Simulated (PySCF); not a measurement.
Singlet trans-hydroxymethylene, H–C–O–H (CH2O, a higher-energy isomer of formaldehyde). Atoms are numbered in the order given.

```xyz
4

C      0.2257     0.7051     0.0000
O     -0.1553    -0.5468     0.0000
H      0.6325    -1.1094     0.0000
H     -0.7443     1.2528     0.0000
```

The structure is a stationary point at ωB97X-D3(BJ)/def2-TZVPD.

These are PySCF with r2SCAN/def2-TZVPD values and carry that method's errors.

Atomic charges (e):

```csv
atom,IAO,meta-Löwdin
C1,-0.17,-0.14
O2,-0.36,-0.33
H3,0.40,0.37
H4,0.13,0.09
```
